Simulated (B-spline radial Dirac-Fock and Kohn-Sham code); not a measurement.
## EELS cross sections of the Cs M1 (3s) edge

System: the Cs atom, 1s2 2s2 2p6 3s2 3p6 3d10 4s2 4p6 4d10 5s2 5p6 6s1. Method: the first Born approximation with generalised oscillator strengths from a Dirac-Hartree-Slater potential (longitudinal and transverse terms; continuum final states only, so no white lines or fine structure). Computed with an atomic code on a B-spline grid. The edge is taken at 1211.0 eV (tabulated value).

Input of the calculation (task.json; shells as n, l, electrons):

```json
{"items": [{
  "Z": 55,
  "q": 0,
  "cfg": [[1, 0, 2], [2, 0, 2], [2, 1, 6], [3, 0, 2], [3, 1, 6], [3, 2, 10], [4, 0, 2], [4, 1, 6], [4, 2, 10], [5, 0, 2], [5, 1, 6], [6, 0, 1]],
  "A": 133,
  "rrms": 4.8041,
  "do": "eels",
  "beams": [[60, 5], [60, 10], [60, 50], [60, 100], [80, 5], [80, 20], [80, 50], [100, 5], [100, 10], [120, 10], [200, 5], [300, 20], [300, 50], [300, 100]],
  "edges": {"M1": 1211.0}
}]}
```

Launch: `python xray2_run.py task.json out`

Edge shape dσ/dE in barn per eV:

```
E − edge (eV)  60 kV, 10 mrad  120 kV, 10 mrad  300 kV, 20 mrad
            1           0.370            0.503            0.969
            3           0.385            0.525             1.11
            6           0.398            0.543             1.11
           10           0.404            0.553             1.03
           15           0.404            0.553             1.02
           20           0.397            0.545             1.00
           30           0.381            0.525            0.969
           40           0.367            0.508            0.941
           50           0.357            0.495            0.921
           65           0.343            0.478            0.895
           80           0.329            0.461            0.867
          100           0.309            0.437            0.829
          125           0.288            0.409            0.787
          150           0.268            0.385            0.748
          200           0.233            0.339            0.674
          250           0.203            0.300            0.611
          300           0.177            0.266            0.554
```

For the first setting the maximum lies 10 eV above the edge. The intensity 300 eV above the edge is 44 % of the maximum.
